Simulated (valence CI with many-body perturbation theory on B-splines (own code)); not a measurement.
Values are calculated unless marked as measured or tabulated.
# Hyperfine factors and g values of Cm LXIV

Level of theory: configuration interaction combined with many-body perturbation theory (CI+MBPT): five valence electrons over a frozen Dirac-Fock core [Ar] 3d10, a basis of 9 s, 9 p, 8 d, 6 f, 3 g, 1 h functions for each j, with the one-electron correlation potential Σ1, the two-electron term Σ2, the three-electron term Σ3, Breit, model QED; selected CI, second order for the rest (own B-spline code, finite nucleus).

The last digits are not significant, and no measured levels were compared; by estimate large intervals hold to a few tenths of a per cent, small ones and those within an open d or f shell to about a per cent. Among the levels kept, up to 520 cm⁻¹ of a level comes from second order outside the variational space, and about a tenth of that is noise between levels of different J, which matters for small intervals.

A/g_I is the dipole constant over the nuclear g factor μ/I (μ in nuclear magnetons, uniformly magnetised nucleus), B/Q the quadrupole constant per barn. Both hold the static response of the core; the bare values leave it out. Large factors of s and p1/2 electrons are usually good to 5 to 10 %; those of open d and f shells near neutrality can be off by tens of per cent, and small factors of p3/2, d and f electrons come from cancelling terms and can be off by a factor of two or in sign, in half-filled shells by more. B is blank for J = 1/2, where it vanishes, and for nearly pure S terms. Energies count from the lowest level.

Levels are named by their leading jj configuration (3d3/2^4 stands for four electrons in 3d with j = 3/2), which in mixed levels can hold well under half, so a name can repeat and another be missing. Letters in brackets count levels of one name in rising energy.

```tsv
Level	E (eV)	g	A/g_I (MHz)	A/g_I bare	B/Q (MHz/b)	B/Q bare
(4s^2 4p1/2^2 4p3/2) J=3/2	0.00	1.335	161000	155000	347000	339000
(4s^2 4p1/2^2 4d3/2) J=3/2	235.35	0.783	84800	85300	63800	63300
(4s^2 4p1/2^2 4d5/2) J=5/2	324.93	1.195	33700	34300	50700	50000
(4s^2 4p1/2 4p3/2^2) J=3/2	382.09	1.458	-308000	-303000	18200	17800
(4s^2 4p1/2 4p3/2^2) J=5/2	389.65	1.190	635000	618000	-926	-874
(4s^2 4p1/2 4p3/2^2) J=1/2	399.74	0.651	2520000	2460000		
(4s 4p1/2^2 4p3/2^2) J=5/2	543.87	1.462	1480000	1440000	51800	50600
(4s 4p1/2^2 4p3/2^2) J=1/2	566.21	2.029	6660000	6480000		
(4s 4p1/2^2 4p3/2^2) J=3/2	568.11	1.177	-1100000	-1080000	-36200	-35400
(4s^2 4p1/2^2 4f5/2) J=5/2	581.65	0.846	14200	16100	6720	4970
(4s^2 4p1/2^2 4f7/2) J=7/2	609.13	1.136	11000	12200	-122	-2920
(4s^2 4p1/2 4p3/2 4d3/2) J=5/2 [a]	615.73	0.959	475000	464000	-33900	-32600
(4s^2 4p1/2 4p3/2 4d3/2) J=3/2 [a]	617.06	0.894	444000	434000	-208000	-203000
(4s^2 4p1/2 4p3/2 4d3/2) J=1/2 [a]	617.09	0.190	1070000	1050000		
(4s^2 4p1/2 4p3/2 4d3/2) J=7/2	623.83	1.016	465000	454000	397000	389000
(4s^2 4p1/2 4p3/2 4d3/2) J=5/2 [b]	645.34	1.148	-70200	-68400	371000	362000
(4s^2 4p1/2 4p3/2 4d3/2) J=3/2 [b]	648.65	1.190	32100	30500	29000	27800
(4s^2 4p1/2 4p3/2 4d3/2) J=1/2 [b]	649.75	1.683	1010000	978000		
(4s^2 4p1/2 4p3/2 4d5/2) J=7/2 [a]	694.21	1.306	-190000	-185000	381000	372000
(4s^2 4p1/2 4p3/2 4d5/2) J=9/2	703.00	1.180	352000	343000	392000	383000
(4s^2 4p1/2 4p3/2 4d5/2) J=3/2 [a]	704.37	1.330	-441000	-429000	-138000	-135000
(4s^2 4p1/2 4p3/2 4d5/2) J=5/2 [a]	707.17	1.111	506000	495000	-255000	-248000
(4s^2 4p1/2 4p3/2 4d5/2) J=5/2 [b]	721.04	1.289	-216000	-211000	2080	2390
(4s^2 4p1/2 4p3/2 4d5/2) J=7/2 [b]	723.22	1.132	419000	409000	-22300	-21300
(4s^2 4p1/2 4p3/2 4d5/2) J=3/2 [b]	726.97	0.935	785000	768000	35700	35000
(4s^2 4p1/2 4p3/2 4d5/2) J=1/2	728.97	1.214	-836000	-810000		
(4s 4p1/2^2 4p3/2 4d3/2) J=5/2 [a]	776.09	1.248	1120000	1100000	115000	112000
(4s 4p1/2^2 4p3/2 4d3/2) J=3/2 [a]	776.96	1.258	599000	583000	2370	1760
(4s 4p1/2^2 4p3/2 4d3/2) J=1/2 [a]	777.44	2.321	3620000	3530000		
(4s^2 4p3/2^3) J=3/2	783.14	1.312	160000	154000	-364000	-356000
(4s 4p1/2^2 4p3/2 4d3/2) J=7/2	783.99	1.229	1080000	1050000	387000	379000
(4s 4p1/2^2 4p3/2 4d3/2) J=3/2 [b]	797.47	1.005	529000	516000	-189000	-185000
(4s 4p1/2^2 4p3/2 4d3/2) J=5/2 [b]	805.13	0.924	-478000	-465000	239000	234000
(4s 4p1/2^2 4p3/2 4d3/2) J=1/2 [b]	805.83	0.543	1100000	1070000		
(4s 4p1/2^2 4p3/2 4d5/2) J=9/2	852.94	1.337	835000	814000	394000	385000
(4s^2 4p1/2 4d3/2^2) J=5/2	856.99	0.758	545000	534000	27300	26700
(4s 4p1/2^2 4p3/2 4d5/2) J=5/2 [a]	866.75	1.369	1320000	1280000	-200000	-195000
(4s 4p1/2^2 4p3/2 4d5/2) J=7/2 [a]	873.87	1.257	435000	424000	215000	210000
(4s 4p1/2^2 4p3/2 4d5/2) J=3/2 [a]	875.47	1.117	-781000	-759000	-192000	-187000
(4s^2 4p1/2 4d3/2^2) J=1/2	883.47	0.642	2510000	2450000
```

The calculation behind this needed 4.1 min of wall time on one thread of Arm Neoverse V1. The host was shared with other jobs.
